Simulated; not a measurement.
Reading a saddle point

A first-order saddle point of C2H7AlO2, closed shell, PBE0-D4/def2-TZVP, with one imaginary mode of 947i cm⁻¹:

Al1  (-0.796, -0.355, -1.113)
O2  (0.810, -0.612, -0.189)
C3  (0.962, -1.089, 1.145)
O4  (-1.769, 0.699, -0.174)
C5  (-0.627, 1.545, -0.563)
H6  (0.636, 0.492, -0.313)
H7  (-1.107, -1.387, -2.251)
H8  (1.979, -0.888, 1.484)
H9  (0.245, -0.606, 1.815)
H10  (0.792, -2.167, 1.151)
H11  (-0.907, 2.299, -1.303)
H12  (-0.218, 2.069, 0.310)
(Å)

Basis: def2-TZVPP and def2-QZVPP; cores frozen in the correlated methods. Extrapolation: Hartree–Fock as exp(−7.88 √X), correlation as X^−2.97.

Which contacts change along the imaginary mode, and what lies on either side? (A judgement: the text doesn't fix the answer.)

By the calculation: The step is C₂H₇AlO₂ ([CH3][O][AlH][O][CH3]) → CH₃AlO ([CH2]1[O][AlH]1) + CH₄O ([CH3][OH]) (still joined by a long Al–O bond), with the molecules in contact on both sides. Shortening one way: Al1–C5, O2–H6; lengthening the same way: Al1–O2, C5–H6.
| pair | one side (Å) | saddle (Å) | other side (Å) |
| --- | --- | --- | --- |
| Al1–C5 | 2.89 | 1.98 | 1.89 |
| O2–H6 | 3.41 | 1.12 | 0.98 |
| Al1–O2 | 1.68 | 1.87 | 1.95 |
| C5–H6 | 1.10 | 1.66 | 2.76 |

Which side is lower, and how far does the saddle lie above each? (An estimate is asked for; the value comes from the calculation.)

Computed: The side with Al1–O2, C5–H6 short is lower by 58.00 kcal/mol; the saddle lies 68.94 kcal/mol above it and 10.95 kcal/mol above the other (CCSD(T) at an estimated basis limit (MP2 extrapolated from triple and quadruple zeta, plus CCSD(T) − MP2 in triple zeta); electronic energies).

T1 diagnostic: at most 0.015.

Labels in which every atom is bracketed show which atoms are joined, not bond orders.

For scale, one of the runs: CCSD(T)/def2-TZVPP, 264 basis functions, launched by `dft run in.yaml --threads 8 --pin off --events-out ev --progress --plain --max-ram 19148MiB`. Time: 78 s of wall clock on 8 CPU threads of an Arm Neoverse V2; the host was shared. Peak host memory: 6.6 GiB.
